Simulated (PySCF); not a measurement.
# Spin-rotation constants: `BrPF`, BrFHP

Geometry:
```
atom   x (Å)   y (Å)   z (Å)
  F1  -1.074  -0.978   0.050
  P2  -0.154   0.227   0.633
 Br3   1.756  -0.338  -0.287
  H4  -0.519   1.094  -0.420
```

The calculation used GIAO PBE/aug-pcSseg-1 magnetisability, rotational g tensor and spin-rotation constants, non-relativistic, gas phase (PySCF 2.14.0). Geometry: GFN2-xTB.

The calculation is non-relativistic, which matters for the atoms heavier than Zn.

**Question.** Give the nuclear spin-rotation constants along the inertial axes (H = +C I·J) beside the isotropic shieldings.

**Answer.** Rotational constants 18.2244, 2.7953, 2.4690 GHz.
```
atom  isotope  Caa (kHz)  Cbb (kHz)  Ccc (kHz)  mean (kHz)  σ (ppm)
  F1      19F     -4.658      2.873      2.857       0.357    358.9
  P2      31P     42.467      4.880      6.176      17.841     70.5
 Br3     79Br     17.902      2.050      7.438       9.130   2090.7
  H4       1H     -1.505     -0.230      0.248      -0.495     22.1
```
For the geometry as given, no vibrational averaging.

The PySCF run behind this (4 atoms in its input) needed 8 s of wall time on one thread of Arm Neoverse V2, with a peak memory of 0.47 GiB. The host was shared with other jobs.
